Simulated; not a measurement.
Values are calculated unless marked as measured or tabulated.
Species: Tc2+. Configuration: [Ar] 3d10 4s1.5 4p6 4d5 5s0.5 (fractional occupations, a model configuration). Code: a radial shooting solver on a logarithmic mesh with Libxc functionals. Model: scalar-relativistic Kohn-Sham, PBE, spin-polarised, spherical densities, finite nucleus; open shells are filled with parallel spins first (spin-orbit coupling, left out, can overturn this in heavy ions); Fermi nuclear charge, rms radius 4.4112 fm.

Normalised radial functions P(r) = r R(r), r in bohr:

| r | 4p down | 5s up | 5p up |
|---|---|---|---|
| 0.001796 | 0.0015 | 0.0236 | 0.0005 |
| 0.002396 | 0.0026 | 0.0302 | 0.0009 |
| 0.003195 | 0.0043 | 0.0382 | 0.0015 |
| 0.004296 | 0.0074 | 0.0481 | 0.0025 |
| 0.00573 | 0.0123 | 0.0590 | 0.0043 |
| 0.007642 | 0.0205 | 0.0707 | 0.0071 |
| 0.01019 | 0.0337 | 0.0817 | 0.0116 |
| 0.01359 | 0.0545 | 0.0895 | 0.0188 |
| 0.01813 | 0.0862 | 0.0904 | 0.0297 |
| 0.02418 | 0.1320 | 0.0792 | 0.0455 |
| 0.03225 | 0.1933 | 0.0505 | 0.0667 |
| 0.04337 | 0.2678 | -0.0003 | 0.0923 |
| 0.05784 | 0.3350 | -0.0653 | 0.1154 |
| 0.07714 | 0.3635 | -0.1269 | 0.1250 |
| 0.1029 | 0.3048 | -0.1509 | 0.1043 |
| 0.1372 | 0.1188 | -0.1011 | 0.0395 |
| 0.183 | -0.1793 | 0.0286 | -0.0637 |
| 0.2441 | -0.4713 | 0.1776 | -0.1631 |
| 0.3256 | -0.5548 | 0.2270 | -0.1866 |
| 0.4378 | -0.2627 | 0.0819 | -0.0760 |
| 0.5839 | 0.3155 | -0.1865 | 0.1290 |
| 0.7787 | 0.8655 | -0.3625 | 0.2960 |
| 1.039 | 1.0588 | -0.2442 | 0.2733 |
| 1.385 | 0.8397 | 0.1473 | 0.0191 |
| 1.848 | 0.4580 | 0.5529 | -0.3390 |
| 2.464 | 0.1696 | 0.7066 | -0.5948 |
| 3.287 | 0.0389 | 0.5581 | -0.6105 |
| 4.419 | 0.0045 | 0.2789 | -0.4127 |
| 5.894 | 0.0003 | 0.0839 | -0.1768 |
| 7.861 | 0.0000 | 0.0130 | -0.0426 |
| 10.48 | 0.0000 | 0.0009 | -0.0051 |

4p down: eigenvalue -61.541 eV, 2 radial nodes at r = 0.155, 0.504 bohr, <r> = 1.16 bohr, 90 % of the charge inside 1.71 bohr. 5s up: eigenvalue -20.145 eV, 4 radial nodes at r = 0.0433, 0.173, 0.481, 1.26 bohr, <r> = 2.73 bohr, 90 % of the charge inside 3.95 bohr. 5p up (empty): eigenvalue -14.385 eV, 3 radial nodes at r = 0.155, 0.491, 1.41 bohr, <r> = 3.27 bohr, 90 % of the charge inside 4.75 bohr.

The run behind this took 0.27 s (wall time) on one thread (processor not recorded).
